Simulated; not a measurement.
Reactions of CH3BF2 (`CB(F)F`).

Isolated molecules relaxed with PBE0-D4/def2-TZVP; ΔE leaves out vibrations. CCSD(T)/CBS is the MP2 limit (def2-TZVPP, def2-QZVPP) plus CCSD(T) − MP2 in def2-TZVPP, frozen cores. This one scheme is used for every species. Functionals use def2-TZVPP. Elements past krypton have def2 core potentials. For Br, Ga, I, Se, Sn, Zr outer-core shells are correlated without core-valence functions, which leaves a few kJ/mol of doubt a bond. Scalar relativity is left out up to krypton. One conformer a species, not always the lowest.

```json
{"reaction": "`CB(F)F` + `F[SiH2]C[SiH3]` → `CB(F)[SiH2]F` + `FC[SiH3]`", "CCSD(T)/CBS(def2) (kcal/mol)": "76.8"}
{"reaction": "`CB(F)F` + `C[Si](F)(F)I` → `CB(F)I` + `C[Si](F)(F)F`", "CCSD(T)/CBS(def2) (kcal/mol)": "3.4"}
{"reaction": "`CB(F)F` + `CN(C)N[SiH3]` → `CN(C)B(F)F` + `CN[SiH3]`", "CCSD(T)/CBS(def2) (kcal/mol)": "-43.5"}
{"reaction": "`CB(F)F` + `N#C[Si](Cl)(Cl)Cl` → `FB(F)[Si](Cl)(Cl)Cl` + acetonitrile", "CCSD(T)/CBS(def2) (kcal/mol)": "?"}
{"reaction": "`CB(F)F` + `[SiH3][O][Ga]([Br])[Br]` → `FB(F)O[SiH3]` + `[CH3][Ga]([Br])[Br]`", "CCSD(T)/CBS(def2) (kcal/mol)": "?"}
{"reaction": "`CB(F)F` + `C=C[SiH](O)O` → `C=CB(F)F` + `C[SiH](O)O`", "CCSD(T)/CBS(def2) (kcal/mol)": "?"}
{"reaction": "`CB(F)F` + `C[NH][SnH2][OH]` → `C[N](C)[SnH2][OH]` + `FBF`", "CCSD(T)/CBS(def2) (kcal/mol)": "19.6"}
{"reaction": "`CB(F)F` + ethanol → `CCOB(C)F` + H–F", "CCSD(T)/CBS(def2) (kcal/mol)": "1.1"}
{"reaction": "`CB(F)F` + propene → `C=CCB(C)F` + H–F", "CCSD(T)/CBS(def2) (kcal/mol)": "36.1"}
{"reaction": "`CB(F)F` + `C[Se][Zr]([F])([F])[N](C)C` → `C[Se]B(C)F` + `C[N](C)[Zr]([F])([F])[F]`", "CCSD(T)/CBS(def2) (kcal/mol)": "3.6"}
```

(1) Fill in the missing values. (An estimate is asked.)

Largest T1 diagnostic: 0.016, for `C[N](C)[Zr]([F])([F])[F]`.

## Answers

(1) Computed: `CB(F)F` + `N#C[Si](Cl)(Cl)Cl` → `FB(F)[Si](Cl)(Cl)Cl` + acetonitrile: +17.1 kcal/mol; `CB(F)F` + `[SiH3][O][Ga]([Br])[Br]` → `FB(F)O[SiH3]` + `[CH3][Ga]([Br])[Br]`: -13.1 kcal/mol; `CB(F)F` + `C=C[SiH](O)O` → `C=CB(F)F` + `C[SiH](O)O`: -1.9 kcal/mol.

Wall-clock times of runs on species here (2 to 17 atoms): PBE0-D4/def2-TZVPP single point (30 runs), 0.15 to 12 s each on 2 to 4 threads, plus one NVIDIA H100 GPU for 4 of the runs; PBE0-D4/def2-TZVP vibrational analysis (24 runs), 1.2 s to 5.4 min each on 2 to 4 threads, plus one NVIDIA H100 GPU for 2 of the runs. They ran on various AMD EPYC, Arm Neoverse and Intel Xeon processors (where recorded). Some hosts and some GPUs were shared, and the program was a development build.
